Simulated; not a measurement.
The numbers below are computed, except where a source is named.
The seaborgium ion Sg1.1+, 104.9 electrons, occupied as [Rn] 5f14 6d3 7s1.9 (fractional occupations, a model configuration).

Level of theory: scalar-relativistic Kohn-Sham, SCAN, spin-unpolarised, spherical densities, finite nucleus; meta-GGA in the generalised Kohn-Sham scheme; Fermi nuclear charge, rms radius 5.97 fm (estimated from 0.836 A^(1/3) + 0.57 fm) (a radial shooting solver on a logarithmic mesh with Libxc functionals).

Energy parts (hartree):
part                        energy
total                  -40460.0631
kinetic                 51262.2209
electron-nucleus      -105744.5451
Hartree                 14637.3483
exchange-correlation     -615.0872

Orbitals (lengths in bohr, moments of r in powers of bohr; <r^-3> diverges for s and p1/2):
| orbital | occ. | eigenvalue (hartree) | <r^4> | <r^-3> | <r^2> |
|---|---|---|---|---|---|
| 1s | 2 | -6095.737 | 8.801e-08 | - | 0.0001702 |
| 2s | 2 | -1210.165 | 0.00001111 | - | 0.002490 |
| 2p | 6 | -943.1230 | 0.00001217 | 89290 | 0.002455 |
| 3s | 2 | -319.9614 | 0.0003919 | - | 0.01607 |
| 3p | 6 | -247.8750 | 0.0005379 | 22960 | 0.01852 |
| 3d | 10 | -198.6760 | 0.0004282 | 2177 | 0.01571 |
| 4s | 2 | -88.88664 | 0.007423 | - | 0.07221 |
| 4p | 6 | -65.45401 | 0.01134 | 6496 | 0.08853 |
| 4d | 10 | -46.61813 | 0.01387 | 576.9 | 0.09563 |
| 4f | 14 | -28.37936 | 0.01326 | 134.4 | 0.08827 |
| 5s | 2 | -21.85281 | 0.1143 | - | 0.2870 |
| 5p | 6 | -14.23316 | 0.1991 | 1751 | 0.3757 |
| 5d | 10 | -7.56304 | 0.3614 | 134.8 | 0.4938 |
| 6s | 2 | -3.66611 | 2.503 | - | 1.322 |
| 6p | 6 | -1.85232 | 6.882 | 279.3 | 2.142 |
| 5f | 14 | -1.46416 | 1.446 | 19.87 | 0.8795 |
| 7s | 1.9 | -0.56675 | 104.0 | - | 8.379 |
| 6d | 3 | -0.47672 | 47.41 | 10.33 | 5.219 |

The highest occupied level is 6d at -12.972 eV. Summed over all electrons, <r^2> = 70.34 bohr^2, which gives a Langevin (diamagnetic) susceptibility term of -55.7 x 10^-6 cm^3/mol. The density falls to 0.001 e/bohr^3 at r = 4.37 bohr. The electron density at the nucleus is 2.34e+07 e/bohr^3 (large components only).

The calculation behind this took 0.25 s of wall time on one thread (processor not recorded).
